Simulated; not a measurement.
Basis-set extrapolation for C2H6BClOSi, SMILES `BC(C=O)[SiH2]Cl` (PBE0-D4/def2-TZVP geometry, frozen core). Multiplicity 1, RHF reference.

```csv
,def2-TZVPP,def2-QZVPP
HF,-927.335605,-927.365435
MP2 correlation,-0.964124,-1.038513
CCSD(T) correlation,-1.063126,not run
```

Energies in hartree. Use E(X) = E(∞) + A·exp(−7.88·√X) for Hartree–Fock and E(X) = E(∞) + B·X^(−2.97) for correlation, with X = 3 and 4, and add CCSD(T) minus MP2 of the smaller set to the MP2 limit.

Question: What is the CCSD(T) energy at the basis-set limit?

Answer: HF limit: -927.365435 + (-0.029830) × 0.13774 = -927.36954. MP2 limit: -1.038513 + (-0.074389) × 0.74074 = -1.09362. Higher-order term: -1.063126 − (-0.964124) = -0.09900. Total: -928.56216 hartree, 429.1 kJ/mol below CCSD(T)/def2-TZVPP.

Wall times of runs on this molecule (12 atoms): PBE0-D4/def2-TZVPP single point, 5 s; CCSD(T)/def2-TZVPP single point, 6.5 min. They ran on 4 threads of Arm Neoverse V1. The hosts were shared with other jobs. The program was a development build.
